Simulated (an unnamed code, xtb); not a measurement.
One start relaxed at several levels (xtb for GFN2-xTB, else the unnamed code in def2-TZVP with def2 ECPs; the unnamed code runs restricted): InI3 (intended: SMILES [I][In]([I])[I]), bond In1-I4 stretched by 1.4 A.

```xyz
4

In     0.2522     0.2336    -0.0662
I      0.3116     1.5143    -2.4450
I      2.1388     0.7550     1.7965
I     -2.7028    -2.5028     0.7147
```
Charge 0, spin multiplicity 1.

Bonds are judged by distance (1.2 times the sum of covalent radii, 1.32 for bridging hydrogen, 1.5 where pieces are held stiffly; atoms across a flat four-ring of two O, N, S or halogen bridges, and doubly bridged s-block atoms, are not joined).

```csv
level,first stationary point,lowering from it (kcal/mol),final structure,point group,I–In bonds (Å),lowest mode (cm⁻¹),"rough cost (core-s, shared machine)"
GFN2-xTB,minimum,0.0,same bonds,D3h,2.702,46,-
PBE,minimum,0.0,same bonds,D3h,2.669,44,200
PBE0,minimum,0.0,same bonds,D3h,2.641,46,300
```
